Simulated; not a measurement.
Q: Spin polarisation of the 4p4 shell in the bromine ion Br+. Start: [Ar] 3d10 4s2 4p(up 2, down 2); electrons of 4p are moved from spin down to spin up, other shells keep equal spins. Method: non-relativistic Kohn-Sham, SCAN, spin-polarised, spherical densities, point nucleus; meta-GGA in the generalised Kohn-Sham scheme; computed with a radial shooting solver on a logarithmic mesh with Libxc functionals. Estimate the energy gained and the exchange splitting at a moment of 2 Bohr magnetons.

A: At moment 2 the spin-polarisation energy is -1.146 eV and the 4p exchange splitting 2.303 eV, that is 1.151 eV per Bohr magneton; E = -I m^2/4 would give I = 1.146 eV.

Run times: of two timed runs behind this, the shorter took 0.22 s of wall time and the longer 0.3 s, on one thread (processor not recorded).
